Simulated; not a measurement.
A set of 12 reactions (substitution), with CCSD(T)/CBS values in kJ/mol:

| reaction | ΔE |
| --- | --- |
| `CN(C)[CH2][AlH2]` + `N=CO` → `O/C=N/[CH2][AlH2]` + `CNC` | 6.8 |
| `C/C=N\C[TeH]` + `[SH][Mg][SH]` → `C[S][Mg][SH]` + `C=NC[TeH]` | 44.4 |
| `B[SiH](F)CC` + `[CH3][SbH][OH]` → `CC[O][SbH][CH3]` + `B[SiH2]F` | 77.4 |
| `BCC#C` + CH₃OH → `C#CCOC` + BH₃ | 93.5 |
| `C[N]([SiH3])[AlH][F]` + `C[Se][SiH](O)F` → `CO[SiH](F)[Se]C` + `[F][AlH][NH][SiH3]` | 11.5 |
| `C=CCB(C)F` + `O[SiH3]` → `C=CCO[SiH3]` + `CBF` | 95.9 |
| `N=C=C[SiH2][GeH3]` + H–F → `N=C=CF` + `[SiH3][GeH3]` | 155.0 |
| `C=CSC[SiH3]` + H–F → `FC[SiH3]` + `C=CS` | 72.9 |
| `BCCCl` + HI → `BCCI` + HCl | -21.7 |
| `CCC(C)CO` + `OC[SiH2]O` → `COC[SiH2]O` + `CCCCO` | 46.7 |
| `F[SiH2]NC[SiH3]` + `[OH][SbH2]` → `[SiH3]C[O][SbH2]` + `N[SiH2]F` | 14.4 |
| `C/C=C(\N)Cl` + `C[Se][SiH2]O` → `CO[SiH2][Se]C` + `C=C(N)Cl` | 56.0 |

Program: an electronic-structure code. Geometries: PBE0-D4/def2-TZVP. ΔE: electronic, gas phase. CCSD(T)/CBS adds triple-zeta CCSD(T) − MP2 to the extrapolated MP2 energy (def2 sets, frozen cores). This one scheme is used for every species. Double bonds are as drawn, so ΔE can hold a change between cis and trans. DFT in def2-TZVPP. B3LYP here is the variant with VWN-RPA as its local correlation; programs differ in this. Elements past krypton have def2 core potentials. For Ge, I, Mg, Sb, Se, Te outer-core shells are correlated without core-valence functions, which leaves a few kJ/mol of doubt a bond. Scalar relativity is left out up to krypton. One conformer a species, not always the lowest.

Give the mean, mean absolute and largest difference (level minus CCSD(T)/CBS, kJ/mol) for: PBE0-D4, B3LYP-D4, ωB97X-V, ωB97M-V, B2PLYP, PBE, HF/def2-TZVPP, MP2/def2-TZVPP, SCS-MP2/def2-TZVPP, CCSD/def2-TZVPP, CCSD(T)/def2-TZVPP, MP2/def2-QZVPP, SCS-MP2/def2-QZVPP, HF/CBS(def2). (An estimate is asked.)

Computed: 
```json
{"level": "PBE0-D4", "mean": "-0.6", "mean absolute": "3.4", "largest": "-7.9"}
{"level": "B3LYP-D4", "mean": "-6.0", "mean absolute": "7.1", "largest": "-15.7"}
{"level": "ωB97X-V", "mean": "-4.6", "mean absolute": "6.7", "largest": "-18.1"}
{"level": "ωB97M-V", "mean": "-2.0", "mean absolute": "4.0", "largest": "-13.3"}
{"level": "B2PLYP", "mean": "-5.0", "mean absolute": "6.0", "largest": "-17.0"}
{"level": "PBE", "mean": "-4.7", "mean absolute": "6.9", "largest": "-21.5"}
{"level": "HF/def2-TZVPP", "mean": "-11.8", "mean absolute": "14.3", "largest": "-36.7"}
{"level": "MP2/def2-TZVPP", "mean": "3.6", "mean absolute": "4.1", "largest": "14.7"}
{"level": "SCS-MP2/def2-TZVPP", "mean": "-2.0", "mean absolute": "2.4", "largest": "-7.0"}
{"level": "CCSD/def2-TZVPP", "mean": "-2.7", "mean absolute": "4.1", "largest": "-10.7"}
{"level": "CCSD(T)/def2-TZVPP", "mean": "-1.8", "mean absolute": "3.0", "largest": "-7.0"}
{"level": "MP2/def2-QZVPP", "mean": "4.7", "mean absolute": "5.3", "largest": "18.6"}
{"level": "SCS-MP2/def2-QZVPP", "mean": "-0.9", "mean absolute": "1.4", "largest": "-3.6"}
{"level": "HF/CBS(def2)", "mean": "-12.0", "mean absolute": "14.4", "largest": "-36.6"}
```

The largest T1 diagnostic in the set is 0.014, for `N=C=CF` (customary mark 0.02).

CCSD(T)/CBS is a level of theory with its own doubt, and the functionals carry their triple-zeta basis error, so these figures describe this set and don't rank the functionals.

Wall times of runs on species here (2 to 18 atoms): PBE0-D4/def2-TZVPP single point (47 runs), 0.15 to 21 s each on 2 to 4 threads, plus one NVIDIA H100 GPU for 4 of the runs; B97M-V/def2-TZVPP single point (31 runs), 0.45 to 15 s each on 2 to 4 threads, plus one NVIDIA H100 GPU for one of the runs; wB97M-V/def2-TZVPP single point (47 runs), 0.55 to 41 s each on 2 to 4 threads, plus one NVIDIA H100 GPU for 4 of the runs; CCSD(T)/def2-QZVPP single point (10 runs), 0.75 s to 9.2 min each on 2 to 4 threads, plus one NVIDIA H100 GPU for 2 of the runs; PBE0-D4/def2-TZVP relaxation (47 runs), 0.65 s to 2.8 min each on 2 to 4 threads, plus one NVIDIA H100 GPU for 4 of the runs; CCSD(T)/def2-TZVPP single point (47 runs), 0.25 s to 16 min each on 2 to 4 threads, plus one NVIDIA H100 GPU for 5 of the runs. They ran on various AMD EPYC, Arm Neoverse and Intel Xeon processors (where recorded). Some hosts and some GPUs were shared, so the times are rough. The program was a development build.
